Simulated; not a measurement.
The numbers below are computed, except where a source is named.
All-electron atom: Rf+ in [Rn] 5f14 6d1 7s1 6f1 (not the ground configuration). Code: a radial shooting solver on a logarithmic mesh with Libxc functionals. Model: Dirac Kohn-Sham, LDA (Slater exchange, Perdew-Wang correlation), spin-unpolarised, spherical densities, point nucleus; open shells fill j = l - 1/2 first.

Radial electron density D(r) = 4 pi r^2 rho(r):

r (bohr),D(r) (e/bohr)
0.001622,78.58
0.001934,92.51
0.002306,107.5
0.002728,122.5
0.003253,138.0
0.003848,151.7
0.004588,163.8
0.005471,172.2
0.006472,175.8
0.007717,174.4
0.009203,168.4
0.01089,160.3
0.01298,152.7
0.01536,150.1
0.01831,155.7
0.02183,170.1
0.02583,188.3
0.0308,203.6
0.03643,206.8
0.04344,195.8
0.0518,178.2
0.06128,169.8
0.07307,179.8
0.08714,200.1
0.1031,206.6
0.1229,185.6
0.1454,153.2
0.1734,138.0
0.2067,149.5
0.2446,157.3
0.2916,134.8
0.3477,92.99
0.4114,65.43
0.4905,58.81
0.5803,58.51
0.6919,51.36
0.8251,39.22
0.976,28.58
1.164,19.95
1.377,13.35
1.642,7.909
1.958,4.242
2.316,2.251
2.761,1.184
3.293,0.6311
3.895,0.3368
4.645,0.1875
5.494,0.1449
6.552,0.1439
7.813,0.1388
9.242,0.1110
11.02,0.06584
13.14,0.02707
15.54,0.007733
18.54,0.001283
21.93,0.0001382

D(r) has 6 maxima, at r = 0.00674, 0.0347, 0.0990, 0.239, 0.540, 6.87 bohr, and minima at 0.0150, 0.0613, 0.173, 0.491, 5.95 bohr, inside which lie 2.15, 10.70, 30.41, 64.09, 102.25 electrons.

The run behind this took 0.31 s of wall time on one thread (processor not recorded).
